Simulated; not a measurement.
Reaction (substitution at a C–C bond): `C#CCS(=O)(=O)c1ccccc1` + `C[SiH2]BS` → `C#CSB[SiH2]C` + `CS(=O)(=O)c1ccccc1`

Calculated with an electronic-structure code (gas phase, PBE0-D4/def2-TZVP geometries, no zero-point term in ΔE). CCSD(T)/CBS adds triple-zeta CCSD(T) − MP2 to the extrapolated MP2 energy (def2 sets, frozen cores). DFT in def2-TZVPP. B3LYP here is the variant with VWN-RPA as its local correlation; programs differ in this. HSE06 is defined as in plane-wave codes. Each species was taken in one conformer, which may not be the lowest.

`C#CCS(=O)(=O)c1ccccc1`:

```xyz
20

C    -0.776   -0.740    3.074
C    -1.345   -0.942    2.038
C    -2.013   -1.175    0.783
S    -0.893   -1.598   -0.571
O    -0.117   -2.732   -0.163
O    -1.720   -1.648   -1.745
C     0.171   -0.198   -0.688
C    -0.202    0.868   -1.492
C     0.632    1.971   -1.572
C     1.819    1.996   -0.854
C     2.184    0.919   -0.058
C     1.358   -0.190    0.030
H    -0.275   -0.566    3.996
H    -2.585   -0.306    0.451
H    -2.686   -2.037    0.828
H    -1.123    0.815   -2.061
H     0.359    2.810   -2.202
H     2.470    2.860   -0.921
H     3.117    0.941    0.492
H     1.624   -1.048    0.633
```

`C[SiH2]BS`:

Z-matrix (Å, degrees):
```
C
Si 1 1.879
H 1 1.092 2 110.9
H 1 1.092 2 110.8 3 120.1
H 1 1.092 2 110.6 3 -119.9
B 2 2.007 1 112.3 3 60.8
H 2 1.495 1 109.7 3 -61.5
H 2 1.494 1 109.3 3 -178.5
S 6 1.763 2 123.7 1 -125.7
H 6 1.196 2 123.1 1 54.3
H 9 1.347 6 99.9 2 0.3
```

`C#CSB[SiH2]C`:

```xyz
13

C     1.694   -0.075    1.179
C     1.602   -1.252    0.775
S     1.188   -2.122   -0.542
B     1.306   -0.118   -0.572
Si   -0.525    0.697   -0.800
C    -1.809   -0.073    0.334
H     1.897    0.733    1.849
H     2.288    0.177   -1.186
H    -0.969    0.565   -2.220
H    -0.448    2.164   -0.522
H    -1.916   -1.141    0.133
H    -2.782    0.400    0.191
H    -1.526    0.046    1.382
```

`CS(=O)(=O)c1ccccc1`:

Cartesian coordinates in Å:
```
C 2.238 1.421 0.338
S 1.297 0.940 -1.084
O 0.755 2.135 -1.670
O 2.111 0.046 -1.860
C -0.040 0.010 -0.394
C 0.103 -1.359 -0.224
C -0.944 -2.082 0.324
C -2.115 -1.435 0.693
C -2.251 -0.066 0.509
C -1.209 0.666 -0.038
H 2.593 0.530 0.853
H 1.618 2.034 0.990
H 3.080 2.001 -0.043
H 1.018 -1.844 -0.542
H -0.849 -3.153 0.456
H -2.934 -2.005 1.119
H -3.172 0.431 0.786
H -1.299 1.731 -0.213
```

Question: Is it downhill or uphill in electronic energy at CCSD(T)/CBS, and by how much? (An estimate is asked.)

Answer: Computed: Uphill: ΔE = +10.7 kcal/mol.

Question: What do these levels give: PBE0-D4, B3LYP-D4, r2SCANh-D4, r2SCAN0-D4, PBE0, r2SCANh, HSE06, RPA@PBE/def2-TZVPP, CCSD/def2-TZVPP, HF/def2-QZVPP, HF/CBS(def2), MP2/CBS(def2)? (An estimate is asked.)

Answer: The calculation gave: PBE0-D4 7.3, B3LYP-D4 13.6, r2SCANh-D4 7.6, r2SCAN0-D4 8.1, PBE0 7.7, r2SCANh 7.5, HSE06 7.6, RPA@PBE/def2-TZVPP 11.0, CCSD/def2-TZVPP 14.6, HF/def2-QZVPP 25.9, HF/CBS(def2) 25.9, MP2/CBS(def2) 5.2 kcal/mol.

Largest T1 diagnostic among the species: 0.014.

Leaving LDA and LC-ωPBE aside and taking each functional with its dispersion term where it has one, the values, not all of them listed here, spread over 11.0 kcal/mol, from revPBE-D4 to BHLYP-D4. LDA lies −4.0 kcal/mol from PBE without D4. The D4 term adds −1.1 kcal/mol with B3LYP and −0.4 kcal/mol with PBE0; it sums over pairs of atoms, weighted by their polarisabilities, and B3LYP, whose exchange is more repulsive, gets the larger term. From r2SCAN to r2SCAN0 (25 % exact exchange), in def2-TZVPP and without D4, ΔE moves by +0.9 kcal/mol.

Wall-clock times of runs on species here (11 to 20 atoms): revPBE-D4/def2-TZVPP single point (4 runs), 1.8 to 3.7 s each on 2 to 4 threads, plus one NVIDIA H100 GPU for 2 of the runs; BHLYP-D4/def2-TZVPP single point (4 runs), 2.2 to 6 s each on 2 to 4 threads, plus one NVIDIA H100 GPU for 2 of the runs; LC-wPBE/def2-TZVPP single point (4 runs), 2.8 to 4.8 s each on 2 to 4 threads, plus one NVIDIA H100 GPU for 2 of the runs; B3LYP-D4/def2-TZVPP single point (4 runs), 3 to 9 s each on 2 to 4 threads, plus one NVIDIA H100 GPU for 2 of the runs; PBE0-D4/def2-TZVP relaxation (4 runs), 11 to 74 s each on 2 to 4 threads, plus one NVIDIA H100 GPU for 2 of the runs; PBE0-D4/def2-TZVP vibrational analysis (2 runs), 2.3 to 4.9 min each on 2 to 4 threads. They ran on various AMD EPYC and Intel Xeon processors (where recorded). Some hosts and some GPUs were shared with other jobs. The program was a development build.
